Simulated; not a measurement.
Reactions of C2H10O4Si2 (`C[SiH](O)O[Si](C)(O)O`).

Isolated molecules relaxed with PBE0-D4/def2-TZVP; ΔE leaves out vibrations. CCSD(T)/CBS is the MP2 limit (def2-TZVPP, def2-QZVPP) plus CCSD(T) − MP2 in def2-TZVPP, frozen cores. This one scheme is used for every species, atoms too. DFT in def2-TZVPP. B3LYP here is the variant with VWN-RPA as its local correlation; programs differ in this. Open shells (•) are unrestricted, without spin–orbit coupling. Spin–orbit coupling would lower the free atoms: a little for C, O, Si. One conformer a species, not always the lowest.

| reaction | CCSD/CBS(def2) (eV) | B2PLYP (eV) | B3LYP-D4 (eV) | ωB97M-V (eV) |
| --- | --- | --- | --- | --- |
| `C[SiH](O)O[Si](C)(O)O` → `C[Si](O)(O)O` + `C[Si]O` | 3.30 | 3.20 | 3.24 | 3.21 |
| `C[SiH](O)O[Si](C)(O)O` + H₂ → `C[SiH](O)O[SiH](O)O` + CH₄ | -0.28 | -0.32 | -0.26 | -0.23 |
| `C[SiH](O)O[Si](C)(O)O` + SiH₄ → `C[Si](O)(O)[SiH3]` + `C[SiH](O)O` | 1.65 | 1.63 | 1.62 | 1.65 |
| `C[SiH](O)O[Si](C)(O)O` + CH₃NH₂ → `CN[SiH](C)O` + `C[Si](O)(O)O` | 0.67 | 0.66 | 0.68 | 0.64 |
| `C[SiH](O)O[Si](C)(O)O` + H₂ → `C[SiH](O)O` + `C[SiH](O)O` | 1.21 | 1.15 | 1.26 | 1.22 |
| `C[SiH](O)O[Si](C)(O)O` + NH₃ → `C[SiH](N)O` + `C[Si](O)(O)O` | 0.71 | 0.68 | 0.74 | 0.69 |
| `C[SiH](O)O[Si](C)(O)O` + `BO` → `BO[Si](C)(O)O` + `C[SiH](O)O` | 0.25 | 0.23 | 0.28 | 0.25 |
| `C[SiH](O)O[Si](C)(O)O` → 2 C• + 10 H• + 4 O• + 2 Si• | 75.00 | 74.79 | 75.35 | 75.90 |
| `C[SiH](O)O[Si](C)(O)O` + H–F → `C[Si](O)(O)F` + `C[SiH](O)O` | -0.30 | -0.39 | -0.29 | -0.34 |

Q: Give the CCSD(T)/CBS values in the same order. (Best estimate.)

A: the program gave: 3.29, -0.24, 1.61, 0.66, 1.24, 0.71, 0.25, 76.01, -0.28 eV.

Largest T1 diagnostic: 0.014, for `C[Si]O`.

Wall-clock times of runs on species here (2 to 18 atoms): PBE0-D4/def2-TZVPP single point (17 runs), 0.05 to 6.5 s each on 2 to 4 threads, plus one NVIDIA H100 GPU for 4 of the runs; PBE0-D4/def2-TZVP vibrational analysis (13 runs), 0.15 s to 3.7 min each on 2 to 4 threads, plus one NVIDIA H100 GPU for one of the runs. They ran on AMD EPYC 7R13 or Arm Neoverse V1 (where recorded). Some hosts and some GPUs were shared with other jobs. The program was a development build.
